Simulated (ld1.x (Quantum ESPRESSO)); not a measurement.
# Ranking TM potentials for Cf (Z = 98)

All share these settings but for the change named:

ld1.x (Quantum ESPRESSO) 7.5 input, shortened:

```
&input
   title='Cf', zed=98., rel=2, dft='PZ', iswitch=3,
   config='[Rn] 5f9 6d1 7s2 7p0', rel_dist='average'
 /
 &inputp
   pseudotype=2, tm=.true., lloc=-1, rcloc=1.95,
   nlcc=.false.
 /
3
6S  1  0   2.00   0.00  1.75  1.75  0.0
6P  2  1   6.00   0.00  1.70  1.70  0.0
6D  3  2   1.00   0.00  3.75  3.75  0.0
 &test
   configts(1)='6s2 6p6 6d1 7s2 7p0'
 /
```

Open shells are filled in proportion to 2j + 1 (rel_dist='average').

Occupied shells without a wave of their own: 7s. They enter only through the test configuration that unscreens the potential.

Test errors are all-electron minus pseudo excitation energies from the reference, over 6s2 6p6 6d1 7s1 7p0; 6s2 6p6 6d1 7s0 7p0; 6s2 6p6 6d0 7s0 7p0; 6s2 6p5 6d1 7s2 7p0; 6s1 6p6 6d1 7s2 7p0; 6s2 6p6 6d0 7s2 7p0; 6s2 6p6 6d1 7s0 7p2. None of these files shows a bound ghost.

The base gives 594.7 meV.

Of 6 variants that were run, those that failed, showed a ghost or another fault, or gave nearly equal values are left out.

A variant can come out equal or close to the base, since the largest error may sit in a test that the change hardly touches while other tests move.

Problem. Rank these variants by their largest absolute test error, smallest first.
A. local potential all-electron potential smoothed inside 1.94 bohr (lloc = -1)
B. wave 6d (bound): rc 3.75 bohr becomes 6d (bound): rc 4.72 bohr
C. wave 6p (bound): rc 1.70 bohr becomes 6p (bound): rc 2.42 bohr

Solution. C (519.8 meV), A (594.7 meV), B (681.2 meV).

Run times: 4 timed runs behind this took 3.8 to 5.3 s of wall time each, on one thread (processor not recorded).
